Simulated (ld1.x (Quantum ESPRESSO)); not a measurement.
## astatine (At): one change to a TM potential, before and after

At, norm-conserving Troullier–Martins (Kleinman–Bylander form), made with ld1.x (Quantum ESPRESSO) 7.5 (PBE, scalar-relativistic). Core [Xe] 4f14 5d10, reference 6s2 6p5. Waves: 6s (bound): rc 1.85 bohr; 6p (bound): rc 1.85 bohr; 6d channel at -0.1 Ry: rc 1.65 bohr. Local part: all-electron potential smoothed inside 1.40 bohr (lloc = -1). Core correction: none.

Change: fully relativistic.

Cutoffs: the cutoffs (Ry, on a coarse ladder) from which the occupation-weighted sum of valence levels, in a spherical-Bessel basis at the reference potential, stays within 10 and 1 mRy of its value at 400 Ry; they do not see the model core or the augmentation charge, which bear on the density cutoff. Errors are all-electron minus pseudo energies relative to the spin-unpolarised reference configuration.

Task: How do hardness, ghosts and transferability respond?

Result: The potential gets neither clearly harder nor softer (35 Ry and 70 Ry → 35 Ry and 70 Ry); both files keep a bound ghost (d, p, s); of the 7 tests that both files solve, the error grows in 0 and shrinks in 6 by more than 15 % and 0.3 meV (median size 8.8 → 4.6 meV).

| quantity | base | changed |
| --- | --- | --- |
| cutoff, loose | 35 Ry | 35 Ry |
| cutoff, tight | 70 Ry | 70 Ry |
| loose cutoff by channel (10 mRy a level) | s 25 Ry, p 25 Ry | s 25 Ry, p 30 Ry |
| bound ghosts | s, d, p | s, d3/2, d5/2, p3/2, p1/2 |
| error for 6s2 6p4, meV [ΔE 10.48 → 10.70 eV] | -8.8 | -3.8 |
| error for 6s2 6p3, meV [ΔE 29.19 → 29.63 eV] | -36 | -22 |
| error for 6s2 6p2, meV [ΔE 56.81 → 57.53 eV] | -87 | -58 |
| error for 6s1 6p5, meV [ΔE 24.02 → 23.88 eV] | -9.4 | -4.6 |
| error for 6s2 6p4.5, meV [ΔE 4.27 → 4.37 eV] | -2.8 | -0.8 |
| error for 6s2 6p5.3, meV [ΔE -1.68 → -1.74 eV] | +0.6 | -0.1 |
| error for 6s1 6p6, meV [ΔE 12.87 → 12.51 eV] | +5.2 | +5.7 |
| s: phases at 1.99 bohr within 0.05 rad from the reference energy up to (Ry; the scan ends near 5) | 3.2 | 3.2 |

 A true bound ghost makes a file unfit for plane-wave use even where its test errors are small: the radial tests pick states by their node count and pass the ghost by.

Of two timed runs behind this, the shorter took 2.3 s of wall time and the longer 3 s, on one thread (processor not recorded).
